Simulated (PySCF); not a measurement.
# Cf⁶⁹⁺: ionisation energy

Cf⁶⁹⁺ [Ar] 3d10 4s1 (2S) → Cf⁷⁰⁺ [Ar] 3d10 (1S), as a difference of total energies. All numbers are calculated (PySCF 2.14, scalar relativity by spin-free X2C-1e, in an uncontracted even-tempered set (17 s from 12 bohr⁻², ratio 2.5; 14 p from 16 bohr⁻², ratio 2.5; 7 d from 28 bohr⁻², ratio 2.5; 4 f from 69 bohr⁻², ratio 2.7; 4 g from 100 bohr⁻², ratio 2.7)). Correlated levels: outer shells: [Ne] frozen; virtual orbitals above 40 to 60 times the deepest correlated orbital energy dropped. The calculations carry no spin-orbit coupling.

```tsv
method	ionisation energy (eV)
UHF	5516.2
LDA	5527.0
PBE	5529.6
PBE0	5526.5
r2SCAN	5520.3
M06-2X	5521.9
BP86	5528.0
MP2 (outer shells)	5517.9
SCS-MP2 (outer shells)	5517.5
```

Breit and QED terms and the two-electron picture change are absent.

For comparison: 5520 ± 50 eV (theoretical estimate listed by NIST; NIST Atomic Spectra Database, ionization energies).
